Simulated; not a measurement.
Consider the formal exchange of groups at the Al–Si bond: `N[SiH2][Al]([OH])[Cl]` + `CCC` → `C[CH2][Al]([OH])[Cl]` + `C[SiH2]N`.

Isolated molecules relaxed with PBE0-D4/def2-TZVP; ΔE leaves out vibrations. CCSD(T)/CBS is the MP2 limit (def2-TZVPP, def2-QZVPP) plus CCSD(T) − MP2 in def2-TZVPP, frozen cores. One conformer a species, not always the lowest.

| species | CCSD/CBS(def2) energy (Eh) |
| --- | --- |
| `N[SiH2][Al]([OH])[Cl]` | -1123.88284 |
| `CCC` | -118.95971 |
| `C[CH2][Al]([OH])[Cl]` | -856.79501 |
| `C[SiH2]N` | -386.06247 |

Work out ΔE.

ΔE = (-856.79501) + (-386.06247) − (-1123.88284) − (-118.95971) = -0.01493 Eh = -9.4 kcal/mol. CCSD(T)/CBS gives -9.3 kcal/mol.

Largest T1 diagnostic among the species: 0.012.

From PBE to PBE0 (25 % exact exchange), in def2-TZVPP and without D4, ΔE moves by −0.9 kcal/mol.

Wall-clock times of runs on species here: CCSD(T)/def2-TZVPP single point (4 runs), 50 s to 4 min each. They ran on 2 to 4 threads of Arm Neoverse N1 or Arm Neoverse V2 (where recorded). Some shared hosts; development build.
